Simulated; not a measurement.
Problem. All-electron atom: Rn III in [Hg] 6p(up 2.5, down 1.5) (fractional occupations, a model configuration). Method: scalar-relativistic Kohn-Sham, SCAN, spin-polarised, spherical densities, finite nucleus; meta-GGA in the generalised Kohn-Sham scheme; Fermi nuclear charge, rms radius 5.6915 fm; computed with a radial shooting solver on a logarithmic mesh with Libxc functionals. Some entries of the table are withheld. Estimate them.

orbital  occ.  eigenvalue (eV)  <1/r> (bohr^-1)  <r^2> (bohr^2)
1s up       1        -98684.98            109.2       0.0003153
1s down     1        -98684.95            109.2       0.0003153
2s up       1        -18019.99            25.73        0.004749
2s down     1        -18019.97            25.73        0.004749
2p up       3        -15283.89            22.18        0.004118
2p down     3        -15283.86            22.18        0.004118
3s up       1        -4449.211            9.529         0.03043
3s down     1        -4449.193            9.529         0.03043
3p up       3        -3671.704            8.511         0.03194
3p down     3        -3671.682            8.511         0.03194
3d up       5        -2923.766            7.945         0.02655
3d down     5        -2923.741            7.945         0.02655
4s up       1        -1083.440            4.122          0.1433
4s down     1        -1083.415            4.122          0.1433
4p up       3        -827.7866            3.683          0.1650
4p down     3        -827.7643            3.683          0.1650
4d up       5        -545.4252            3.319          0.1831
4d down     5        -545.3930            3.319          0.1831
4f up       7        -238.8890            2.950          0.1963
4f down     7        -238.8424            2.951          0.1963
5s up       1        -224.8537            1.783          0.6632
5s down     1        -224.8310            1.782          0.6637
5p down     3        -150.3911            1.541             (1)
5p up       3        -150.3776            1.542             (2)
5d up       5         -67.0308            1.224           1.320
5d down     5         -66.9588            1.226           1.311
6s up       1         -41.5713           0.7081           3.724
6s down     1         -40.3553           0.7180           3.643
6p up     2.5         -25.7815           0.5687           5.579
6p down   1.5         -24.5948           0.5645           5.698

Solution. 
(1) 5p down <r^2> (bohr^2): 0.8511
(2) 5p up <r^2> (bohr^2): 0.8512

The run behind this took 0.48 s on one thread (processor not recorded).
